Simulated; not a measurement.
Reaction: GePH4 (SMILES [PH2][GeH2], doublet) → GePH4 (SMILES [GeH3][PH], doublet)
Each species at its own B3LYP-D3(BJ)/def2-TZVP minimum.

Quantity: isomerisation energy (electronic), in kcal/mol. Open shells are spin-unrestricted; no spin-orbit coupling. Cores are frozen in correlated methods (noble-gas shells, and filled d and f shells in the p block). No relativity. CBS(X,Y): correlation extrapolated as X^-3, Hartree-Fock from the larger set. A bracket is a step between two methods taken in the basis named. Double hybrids freeze cores in their MP2 part.

CCSD(T)/CBS(def2-TZVPP,def2-QZVPP) + [CCSDT(Q) - CCSD(T)]/def2-TZVPP gives 0.6 kcal/mol.

Task: What does PBE/def2-TZVPD give here, and how do the other levels compare?

Result: PBE gives 2.0 kcal/mol, 1.4 kcal/mol above it. Differences of the others: r2SCAN/def2-TZVPD -0.3; PBE0/def2-TZVPD -0.1; B2PLYP/def2-TZVPD -0.3; CCSD(T)/CBS(def2-TZVPP,def2-QZVPP) 0.0 kcal/mol.
